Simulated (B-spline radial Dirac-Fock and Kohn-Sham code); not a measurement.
**Rf 6d5/2: cross section and angular parameters**

System: atomic rutherfordium, configuration [Rn] 5f14 6d2 7s2 (predicted ground configuration); threshold 3.72 eV (orbital energy of the model). Level of theory: Dirac-Hartree-Slater photoionisation with a Latter tail; cross sections with all multipoles, angular parameters from the dipole term and its interference with E2; a radial finite-basis atomic code.

For linearly polarised light dσ/dΩ = σ/(4π) [1 + β P₂(cos θ) + (δ + γ cos²θ) sin θ cos φ], with θ from the polarisation vector and φ the angle between the beam and the projection of the electron momentum on the plane normal to the polarisation.

```
hν (eV)   σ (kb)       β       γ       δ
   86.2     82.2   1.830   0.050  -0.001
    100     48.9   1.944  -0.011  -0.002
    106     39.7   1.975  -0.025  -0.001
    130     18.9   1.965   0.072  -0.004
    153     10.5   1.725   0.338  -0.026
    160     8.98   1.608   0.420  -0.036
    200     4.59   0.698   0.616  -0.079
    222     3.67   0.207   0.515  -0.077
    297     2.68  -0.469   0.030  -0.001
    520     2.19   0.246   0.116   0.062
    600     2.02   0.453   0.199   0.054
    696     1.81   0.641   0.260   0.042
    705     1.79   0.656   0.263   0.041
    800     1.60   0.794   0.287   0.031
 1253.6    0.955   1.149   0.201   0.004
   1420    0.802   1.218   0.149   0.001
   1520    0.725   1.251   0.120   0.000
   1540    0.711   1.257   0.114  -0.001
   2830    0.245   1.425  -0.040   0.007
   3200    0.192   1.437  -0.026   0.012
   3640    0.146   1.444   0.009   0.018
   4100    0.113   1.444   0.061   0.024
   5830        ?       ?       ?       ?
   6000   0.0467   1.416   0.348   0.048
 8047.8   0.0221   1.366   0.685   0.076
 9251.7   0.0152   1.334   0.872   0.093
  10900  0.00963   1.292   1.109   0.116
  11100  0.00915   1.287   1.136   0.118
  11800  0.00768   1.269   1.229   0.128
  11900  0.00750   1.267   1.242   0.130
```

Task: Give the values at 5830 eV.

Result: σ = 0.0501 kb, β = 1.420, γ = 0.320, δ = 0.046.

Values without a named source are computed, but for edge energies of neutral atoms, which are taken from tables.
